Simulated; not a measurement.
BrH$_{5}$OSi$_{2}$ (`[SiH3]O[SiH2]Br`). The species carries charge 0 and has multiplicity 1.

```json
{"atom": "Si1", "x (Å)": "-0.417", "y (Å)": "1.418", "z (Å)": "0.545"}
{"atom": "O2", "x (Å)": "0.568", "y (Å)": "0.169", "z (Å)": "0.125"}
{"atom": "Si3", "x (Å)": "0.633", "y (Å)": "-1.352", "z (Å)": "-0.425"}
{"atom": "Br4", "x (Å)": "-1.125", "y (Å)": "-1.779", "z (Å)": "-1.715"}
{"atom": "H5", "x (Å)": "-1.375", "y (Å)": "0.977", "z (Å)": "1.590"}
{"atom": "H6", "x (Å)": "-1.162", "y (Å)": "1.897", "z (Å)": "-0.645"}
{"atom": "H7", "x (Å)": "0.446", "y (Å)": "2.499", "z (Å)": "1.075"}
{"atom": "H8", "x (Å)": "1.847", "y (Å)": "-1.518", "z (Å)": "-1.249"}
{"atom": "H9", "x (Å)": "0.587", "y (Å)": "-2.311", "z (Å)": "0.700"}
```

(1) What are the harmonic wavenumbers in cm⁻¹ at PBE0-D4/def2-TZVP (finite differences of forces, unscaled)? (An estimate is asked.)

(2) Is this a minimum?

(3) Give the ideal-gas thermochemistry at 298.15 K and 1 bar (rigid rotor, harmonic oscillator; point group C1, symmetry number 1).

(4) Rotational constants (cm⁻¹)?

Answers

(1) Computed: 22, 48, 64, 242, 425, 601, 617, 719, 729, 741, 878, 954, 954, 958, 988, 1131, 2232, 2243, 2251, 2256, 2271.

(2) Yes, all 21 modes are real.

(3) Zero-point energy 127.6 kJ/mol; H(298) − E = 148.5 kJ/mol; entropy 376.8 J/(mol·K), of which translation 171.9, rotation 118.3, vibration 86.6; G(298) − E = 36.1 kJ/mol. Modes under 100 cm⁻¹ are hindered rotations or soft bends, so the harmonic entropy is rough.

(4) 0.1798, 0.04052, 0.03393.

Wall-clock times of runs on this molecule (9 atoms): PBE0-D4/def2-TZVP relaxation, 25 s; PBE0-D4/def2-TZVP vibrational analysis, 53 s. They ran on one NVIDIA H100 GPU, with 2 threads of AMD EPYC 7R13. The hosts and some GPUs were shared, so the times are rough. The program was a development build.
